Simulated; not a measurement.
Reactions of H4O4Sn, SMILES `[OH][Sn]([OH])([OH])[OH]`.

Calculated with an electronic-structure code (gas phase, PBE0-D4/def2-TZVP geometries, no zero-point term in ΔE). CBS: MP2 limit from def2 TZ/QZ plus the TZ coupled-cluster correction, frozen cores. This one scheme is used for every species, atoms too. DFT in def2-TZVPP. No spin–orbit coupling; open shells (•) take unrestricted orbitals. Spin–orbit coupling would lower the free atoms: a little for O; strongly for Sn. Elements past krypton have def2 core potentials. Bonds to Br, Sn are less sure, by a few kJ/mol each and by 10 to 20 or more in all where they break to atoms, as the def2 sets lack core-valence functions. Scalar relativity is left out up to krypton. Each species was taken in one conformer, which may not be the lowest.

```
                                                            reaction  LDA (SPW92) (eV)
`[OH][Sn]([OH])([OH])[OH]` + CH₄ → `[CH3][Sn]([OH])([OH])[OH]` + H₂O              0.25
                  `[OH][Sn]([OH])([OH])[OH]` → `OO` + `[OH][Sn][OH]`              3.40
                      `[OH][Sn]([OH])([OH])[OH]` → 4 H• + 4 O• + Sn•             38.75
 `[OH][Sn]([OH])([OH])[OH]` + HBr → `[OH][Sn]([OH])([OH])[Br]` + H₂O             -0.76
       `[OH][Sn]([OH])([OH])[OH]` + H₂ → `[OH][SnH]([OH])[OH]` + H₂O             -0.06
 `[OH][Sn]([OH])([OH])[OH]` + HCl → `[OH][Sn]([OH])([OH])[Cl]` + H₂O             -0.62
```

Question: Give the CCSD(T)/CBS values in the same order. (An estimate is asked.)

Answer: the program gave: 0.28, 3.72, 33.29, -0.81, 0.07, -0.64 eV.

Largest T1 diagnostic: 0.018, for `[OH][Sn][OH]`.

Wall times of runs on species here (2 to 11 atoms): PBE0-D4/def2-TZVPP single point (12 runs), 0.05 to 12 s each; CCSD(T)/def2-TZVPP single point (12 runs), 0.1 s to 12 min each; PBE0-D4/def2-TZVP relaxation (12 runs), 0.15 s to 2.4 min each; PBE0-D4/def2-TZVP vibrational analysis (12 runs), 0.15 s to 6.7 min each. They ran on 2 to 4 threads of various AMD EPYC, Arm Neoverse and Intel Xeon processors (where recorded). Some hosts were shared, so the times are rough. The program was a development build.
